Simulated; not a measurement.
Question: Predict a relaxed structure of fac-[Co(NCS)3(NH3)3]- (C₃H₉CoN₆S₃⁻), charge -1, quartet, at PBE-D4/def2-SVP.

Answer: 
```xyz
22

C    -1.283   -2.734    0.509
C     1.668    0.824    2.806
C    -2.039    2.249   -0.483
Co   -0.331    0.044    0.487
N    -1.371   -1.692    1.095
N     0.875    1.669   -0.507
N     0.724    0.541    2.123
N    -1.191   -0.501   -1.491
N    -1.853    1.494    0.430
N     1.341   -1.413    0.119
S    -1.046   -4.079   -0.401
S     2.962    1.208    3.722
S    -2.160    3.218   -1.800
H     1.779    1.494   -0.963
H     1.075    2.224    0.336
H     0.308    2.267   -1.134
H    -1.135    0.189   -2.253
H    -2.179   -0.528   -1.206
H    -0.970   -1.441   -1.852
H     1.639   -1.543    1.096
H     2.183   -1.158   -0.412
H     1.006   -2.332   -0.221
```
The metal has 6 neighbours: N 2.11 Å, N 2.25 Å, N 2.01 Å, N 2.22 Å, N 2.10 Å, N 2.25 Å. This is one stationary point.

Another isomer (quartet) lies 0.18 eV lower at PBE0-D4/def2-TZVP; other spin states weren't run for this one.

The PBE-D4/def2-SVP relaxation behind this (22 atoms in its input) took 96 s of wall time on one NVIDIA H100 GPU, with 2 threads of AMD EPYC 7R13. The host and GPU were shared with other jobs. The program was a development build.
